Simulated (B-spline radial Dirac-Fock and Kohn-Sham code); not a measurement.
## Magnetic form factor of the 5f shell of Lr⁶⁺

System: Lr⁶⁺, [Rn] 5f11.

Model: Dirac-Fock densities. Program: an atomic code on a B-spline grid. ⟨j_K⟩ is the integral of the 5f radial density with the spherical Bessel function j_K(4πsr), s = sin θ/λ.

Hund's rules give S = 3/2, L = 6, J = 15/2 for 5f11, so g = 1.200, and the dipole approximation is F = ⟨j0⟩ + C₂⟨j2⟩ with C₂ = (2 − g)/g = 0.667.

```csv
s (Å⁻¹),⟨j0⟩,⟨j2⟩,⟨j4⟩,⟨j6⟩,F (dipole)
0,1.0000,0.0000,0.0000,0.0000,1.0000
0.05,0.9827,0.0069,0.0000,0.0000,0.9873
0.1,0.9328,0.0265,0.0003,0.0000,0.9504
0.15,0.8552,0.0559,0.0014,0.0000,0.8925
0.2,0.7575,0.0912,0.0042,0.0001,0.8182
0.25,0.6480,0.1278,0.0091,0.0004,0.7332
0.3,0.5351,0.1616,0.0166,0.0012,0.6428
0.35,0.4258,0.1896,0.0264,0.0025,0.5522
0.4,0.3253,0.2099,0.0383,0.0046,0.4652
0.45,0.2372,0.2215,0.0513,0.0076,0.3849
0.5,0.1632,0.2248,0.0646,0.0116,0.3131
0.6,0.0574,0.2104,0.0892,0.0222,0.1976
0.7,0.0003,0.1772,0.1067,0.0348,0.1184
0.8,-0.0219,0.1363,0.1151,0.0476,0.0689
0.9,-0.0227,0.0960,0.1147,0.0586,0.0413
1,-0.0128,0.0614,0.1072,0.0668,0.0281
1.1,0.0006,0.0344,0.0948,0.0715,0.0235
1.2,0.0133,0.0154,0.0800,0.0727,0.0235
1.4,0.0294,-0.0029,0.0496,0.0669,0.0275
1.6,0.0327,-0.0043,0.0251,0.0541,0.0298
```

Radial moments of the shell: ⟨r²⟩ = 0.9455, ⟨r⁴⟩ = 1.544, ⟨r⁶⟩ = 4.071 in powers of bohr.

Values without a named source are computed, but for edge energies of neutral atoms, which are taken from tables.
